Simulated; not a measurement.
Species: Db II. Configuration: [Rn] 5f14 6d2 7s2.

Calculated with a radial shooting solver on a logarithmic mesh with Libxc functionals: Dirac Kohn-Sham, LDA (Slater exchange, Perdew-Wang correlation), spin-unpolarised, spherical densities, point nucleus; open shells fill j = l - 1/2 first.

Energy parts (hartree):
| part | energy |
|---|---|
| total | -39773.4190 |
| kinetic | 53853.7104 |
| electron-nucleus | -107478.4762 |
| Hartree | 14450.0614 |
| exchange-correlation | -598.7145 |

Orbitals (lengths in bohr, moments of r in powers of bohr; r(max) is where P^2 peaks; r(90%) holds 90 % of the orbital's charge):
\begin{tabular}{lrrrrrr}
orbital & occ. & eigenvalue (hartree) & <r^4> & <r^2> & r(max) & r(90%) \\ \hline
1s1/2 & 2 & -5942.583 & 9.221e-08 & 0.0001744 & 0.006171 & 0.0208 \\
2s1/2 & 2 & -1171.130 & 0.00001160 & 0.002512 & 0.03897 & 0.0727 \\
2p1/2 & 2 & -1132.963 & 6.337e-06 & 0.001672 & 0.02652 & 0.0621 \\
2p3/2 & 4 & -854.2052 & 0.00001577 & 0.002826 & 0.03736 & 0.0784 \\
3s1/2 & 2 & -307.7795 & 0.0004147 & 0.01645 & 0.1113 & 0.177 \\
3p1/2 & 2 & -290.6514 & 0.0003432 & 0.01457 & 0.1021 & 0.169 \\
3p3/2 & 4 & -224.2279 & 0.0006633 & 0.02057 & 0.1233 & 0.199 \\
3d3/2 & 4 & -198.9936 & 0.0004051 & 0.01517 & 0.09369 & 0.177 \\
3d5/2 & 6 & -186.8038 & 0.0004825 & 0.01672 & 0.09904 & 0.185 \\
4s1/2 & 2 & -84.55962 & 0.007947 & 0.07452 & 0.2465 & 0.368 \\
4p1/2 & 2 & -76.60648 & 0.007841 & 0.07317 & 0.2416 & 0.367 \\
4p3/2 & 4 & -58.17428 & 0.01396 & 0.09819 & 0.2811 & 0.424 \\
4d3/2 & 4 & -46.16262 & 0.01359 & 0.09443 & 0.2673 & 0.423 \\
4d5/2 & 6 & -43.00832 & 0.01572 & 0.1018 & 0.2779 & 0.438 \\
4f5/2 & 6 & -27.17313 & 0.01375 & 0.08967 & 0.2294 & 0.426 \\
4f7/2 & 8 & -26.27208 & 0.01473 & 0.09298 & 0.2339 & 0.433 \\
5s1/2 & 2 & -20.51970 & 0.1226 & 0.2966 & 0.4962 & 0.725 \\
5p1/2 & 2 & -17.15181 & 0.1390 & 0.3132 & 0.5044 & 0.750 \\
5p3/2 & 4 & -12.13859 & 0.2513 & 0.4207 & 0.5815 & 0.869 \\
5d3/2 & 4 & -7.35146 & 0.3641 & 0.4944 & 0.6088 & 0.956 \\
5d5/2 & 6 & -6.62447 & 0.4300 & 0.5365 & 0.6321 & 0.996 \\
5f5/2 & 6 & -1.22142 & 1.708 & 0.9435 & 0.7164 & 1.38 \\
5f7/2 & 8 & -1.09869 & 1.970 & 1.004 & 0.7317 & 1.43 \\
6s1/2 & 2 & -3.39122 & 2.713 & 1.377 & 1.022 & 1.57 \\
6p1/2 & 2 & -2.32892 & 4.118 & 1.669 & 1.095 & 1.75 \\
6p3/2 & 4 & -1.48757 & 9.337 & 2.488 & 1.310 & 2.15 \\
6d3/2 & 2 & -0.42109 & 58.24 & 5.713 & 1.732 & 3.41 \\
6d5/2 & 0 & -0.37203 & 78.05 & 6.602 & 1.850 & 3.67 \\
7s1/2 & 2 & -0.49618 & 132.2 & 9.422 & 2.540 & 4.19 \\
\end{tabular}

The highest occupied level is 6d3/2 at -11.458 eV. Summed over all electrons, <r^2> = 71.39 bohr^2, which gives a Langevin (diamagnetic) susceptibility term of -56.5 x 10^-6 cm^3/mol. The density falls to 0.001 e/bohr^3 at r = 4.49 bohr.

The run behind this took 0.25 s of wall time on one thread (processor not recorded).
